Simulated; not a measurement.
Hs III, 106 electrons, occupied as [Rn] 5f14 6d5 7s1 (the NIST ground configuration).

Method: scalar-relativistic Kohn-Sham, OLYP, spin-polarised, spherical densities, point nucleus; open shells are filled with parallel spins first (spin-orbit coupling, left out, can overturn this in heavy ions); computed with a radial shooting solver on a logarithmic mesh with Libxc functionals.

Energy parts (hartree):
part                        energy
total                  -42636.8013
kinetic                 55485.1687
electron-nucleus      -112752.3205
Hartree                 15280.8635
exchange-correlation     -650.5130

Orbitals (lengths in bohr, moments of r in powers of bohr):
orbital  occ.  eigenvalue (hartree)      <r^2>      <r>
1s up       1             -6436.993  0.0001580  0.01044
1s down     1             -6436.992  0.0001580  0.01044
2s up       1             -1288.382   0.002312  0.04387
2s down     1             -1288.376   0.002312  0.04387
2p up       3             -986.8422   0.002341  0.04359
2p down     3             -986.8368   0.002341  0.04359
3s up       1             -342.0070    0.01500   0.1142
3s down     1             -342.0043    0.01500   0.1142
3p up       3             -261.2463    0.01764   0.1231
3p down     3             -261.2436    0.01764   0.1231
3d up       5             -209.6146    0.01497   0.1133
3d down     5             -209.6102    0.01497   0.1133
4s up       1             -95.98094    0.06726   0.2441
4s down     1             -95.97597    0.06726   0.2441
4p up       3             -69.86210    0.08395   0.2719
4p down     3             -69.85735    0.08394   0.2719
4d up       5             -50.19096    0.09048   0.2807
4d down     5             -50.18533    0.09047   0.2807
4f up       7             -31.35622    0.08274   0.2677
4f down     7             -31.35087    0.08273   0.2677
5s up       1             -24.34976     0.2636   0.4856
5s down     1             -24.33818     0.2637   0.4856
5p up       3             -15.77158     0.3517   0.5598
5p down     3             -15.76194     0.3517   0.5599
5d up       5              -8.74524     0.4592   0.6365
5d down     5              -8.73622     0.4586   0.6362
6s up       1              -4.61594      1.166    1.023
6s down     1              -4.57120      1.147    1.015
6p up       3              -2.47407      1.872    1.292
6p down     3              -2.37618      1.822    1.274
5f up       7              -2.30463     0.7569   0.8021
5f down     7              -2.28275     0.7410   0.7951
7s up       1              -0.91616      6.599    2.433
6d up       5              -0.89274      3.986    1.868
7s down     0              -0.82316      7.354    2.571
6d down     0              -0.76064      4.363    1.940
7p up       0              -0.52421      12.72    3.365

The highest occupied level is 6d up at -24.293 eV. Spin moment in Bohr magnetons: 6. Summed over all electrons, <r^2> = 60.64 bohr^2, which gives a Langevin (diamagnetic) susceptibility term of -48 x 10^-6 cm^3/mol.

Timing: the calculation behind this needed 0.41 s of wall time on one thread (processor not recorded).
